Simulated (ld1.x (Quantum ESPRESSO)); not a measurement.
## Pseudopotential generation for Ni: RRKJ, PBE, scalar-relativistic.

ld1.x (Quantum ESPRESSO) 7.5 was run on this input:

```
&input
   title='Ni', zed=28., rel=1, dft='PBE', iswitch=3,
   config='[Ar] 3d8 4s0 4p0',
   nld=3, rlderiv=1.95, eminld=-4.0, emaxld=5.0, deld=0.02
 /
 &inputp
   pseudotype=2, tm=.false., rho0=0.01, lloc=0,
   nlcc=.true., rcore=0.55,
   file_pseudopw='Ni.UPF', file_wfcaegen='ae.wfc', file_wfcncgen='nc.wfc', file_beta='beta', file_chi='chi'
 /
3
4P  2  1   0.00   0.00  1.80  1.80  0.0
3D  3  2   8.00   0.00  1.15  1.15  0.0
4S  1  0   0.00   0.00  1.55  1.55  0.0
 &test
   configts(1)='3d8 4s0 4p0'
 /
```

Command:

```bash
ld1.x < Ni.in > Ni.out
```

Resulting log (shortened: banner, matrices, multipoles, cross overlaps and the repeated all-electron block are left out):

```
Program LD1 v.7.5
     --------------------------- All-electron run ----------------------------

     Ni
     scalar relativistic calculation

     atomic number is 28.00
     dft =PBE   lsd =0 sic =0 latt =0  beta=0.20 tr2=1.0E-14
     Exchange-correlation= PBE
                           (   1   4   3   4   0   0   0)
     mesh =1195 r(mesh) =  98.77016 a.u. xmin = -7.00 dx = 0.01250
     1 Ry =  13.60569312 eV, c = 137.03599908

     n l     nl                  e(Ry)          e(Ha)          e(eV)
     1 0     1S 1( 2.00)      -605.0465      -302.5232     -8232.0769
     2 0     2S 1( 2.00)       -73.5871       -36.7936     -1001.2036
     2 1     2P 1( 6.00)       -63.5099       -31.7549      -864.0959
     3 0     3S 1( 2.00)        -9.6097        -4.8048      -130.7463
     3 1     3P 1( 6.00)        -6.6955        -3.3477       -91.0968
     3 2     3D 1( 8.00)        -2.0848        -1.0424       -28.3656
     4 0     4S 1( 0.00)        -1.5912        -0.7956       -21.6493
     4 1     4P 1( 0.00)        -1.1041        -0.5520       -15.0218

     final scf error:  1.4E-15 reached in  34 iterations

     Etot =   -3039.116953 Ry,   -1519.558476 Ha,  -41349.292622 eV

     Ekin =    3081.383681 Ry,    1540.691841 Ha,   41924.360760 eV
     Encl =   -7257.101036 Ry,   -3628.550518 Ha,  -98737.889659 eV
     Eh   =    1262.241214 Ry,     631.120607 Ha,   17173.666607 eV
     Exc  =    -125.640812 Ry,     -62.820406 Ha,   -1709.430330 eV

     normalization and overlap integrals

     s(1S/1S) =  1.000000  <r> =   0.0541  <r2> =    0.0039  r(max) =   0.0353
     s(2S/2S) =  1.000000  <r> =   0.2449  <r2> =    0.0708  r(max) =   0.2055
     s(2P/2P) =  1.000000  <r> =   0.2153  <r2> =    0.0569  r(max) =   0.1641
     s(3S/3S) =  1.000000  <r> =   0.7407  <r2> =    0.6338  r(max) =   0.6410
     s(3P/3P) =  1.000000  <r> =   0.7790  <r2> =    0.7163  r(max) =   0.6491
     s(3D/3D) =  1.000000  <r> =   0.9690  <r2> =    1.2282  r(max) =   0.6331
     s(4S/4S) =  1.000000  <r> =   2.3490  <r2> =    6.2677  r(max) =   2.0244
     s(4P/4P) =  1.000000  <r> =   2.8282  <r2> =    9.1203  r(max) =   2.4419

     ------------------------ End of All-electron run ------------------------

     --------------------- Generating NC pseudopotential ---------------------

      Generating local pot.: lloc=0, matching radius rcloc =   1.5500

      Computing core charge for nlcc:

       r > 0.55 : true rho core
       r < 0.55 : rho core = a sin(br)/r    a=  22.22  b=   3.20

      Integrated core pseudo-charge :   9.09

      Wfc   4P  rcut= 1.809  Estimated cut-off energy=       51.59 Ry
      This function has    0 nodes for 0 < r <    1.809

      Wfc   3D  rcut= 1.153  Estimated cut-off energy=      175.58 Ry
      This function has    0 nodes for 0 < r <    1.153

     ------------------- End of pseudopotential generation -------------------

     Computing logarithmic derivative in   1.96220
     Computing logarithmic derivative in   1.96220
     Computing the partial wave expansion
       no projector for channel:   0
     R is outside the sphere for l=    1 j= 0.00
     R is outside the sphere for l=    2 j= 0.00

     ---------------------- Testing the pseudopotential ----------------------

     Ni
     scalar relativistic calculation

     atomic number is 28.00   valence charge is 10.00
     dft =PBE   lsd =0 sic =0 latt =0  beta=0.20 tr2=1.0E-14
     mesh =1195 r(mesh) =  98.77016 xmin = -7.00 dx = 0.01250

     n l     nl             e AE (Ry)        e PS (Ry)    De AE-PS (Ry)
     3 2     3D   1( 8.00)       -2.08483       -2.08483        0.00000
     1 0     4S   1( 0.00)       -1.59120       -1.59119       -0.00000
     2 1     4P   1( 0.00)       -1.10409       -1.10408       -0.00000

     eps = 9.1E-15  iter =  3

     Etot =   -3039.116953 Ry,   -1519.558476 Ha,  -41349.292622 eV
     Etotps =   -92.845081 Ry,     -46.422540 Ha,   -1263.221680 eV

     Ekin =     117.658972 Ry,      58.829486 Ha,    1600.831871 eV
     Encl =    -108.806139 Ry,     -54.403069 Ha,   -1480.382935 eV
     Ehrt =      59.842942 Ry,      29.921471 Ha,     814.204702 eV
     Ecxc =     -35.856165 Ry,     -17.928083 Ha,    -487.847982 eV
     (Ecc =     -17.898175 Ry,      -8.949087 Ha,    -243.517070 eV)
     Epseu=    -125.684691 Ry,     -62.842345 Ha,   -1710.027336 eV

     ---------------------- End of pseudopotential test ----------------------
```

Note: ghost state, extra bound levels that the all-electron valence spectrum of the same l lacks: p at -517.9 eV. A true bound ghost makes a file unfit for plane-wave use.

Generation and configuration tests took about 1.7 s on one core of a shared server CPU.
